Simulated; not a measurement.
Values are calculated unless marked as measured or tabulated.
Fr42+, 45 electrons, occupied as [Kr] 4d9. Level of theory: non-relativistic Kohn-Sham, PBE, spin-polarised, spherical densities, point nucleus; open shells are filled with parallel spins first (spin-orbit coupling, left out, can overturn this in heavy ions); relativity is left out, which matters for an element this heavy (a radial shooting solver on a logarithmic mesh with Libxc functionals).

Normalised radial functions P(r) = r R(r), r in bohr:

```
   r/bohr * 4s up, o 4d up, + 4d down (the largest magnitude, 2.03, reaches the edge; | marks zero, & curves that meet)
 0.002097                             &  *
 0.002709                             &   *
   0.0035                             &    *
 0.004521                             &     *
 0.005839                             &      *
 0.007604                             &      *
 0.009822                             &      *
  0.01269                             &     *
  0.01639                             |&  *
  0.02117                             |*&
  0.02735                         *   |  &
  0.03561                    *        |    &
    0.046                  *          |       &
  0.05942                   *         |           &
  0.07676                          *  |              &
  0.09915                             |       *       &
   0.1281                             |            &  *
   0.1654                             |  &          *
   0.2154                 &         * |
   0.2783      &  *                   |
   0.3595  *&                         |
   0.4643         * &                 |
   0.5998                    *&       |
   0.7748                           & |
    1.009                             &
    1.303                             &
    1.684                             &
```

4s up: eigenvalue -2484.7 eV, 3 radial nodes at r = 0.0221, 0.0827, 0.210 bohr, <r> = 0.362 bohr, 90 % of the charge inside 0.511 bohr. 4d up: eigenvalue -2166.0 eV, 1 radial node at r = 0.175 bohr, <r> = 0.347 bohr, 90 % of the charge inside 0.505 bohr. 4d down: eigenvalue -2163.3 eV, 1 radial node at r = 0.175 bohr, <r> = 0.347 bohr, 90 % of the charge inside 0.505 bohr.

Cost: the calculation behind this took 0.16 s of wall time on one thread (processor not recorded).
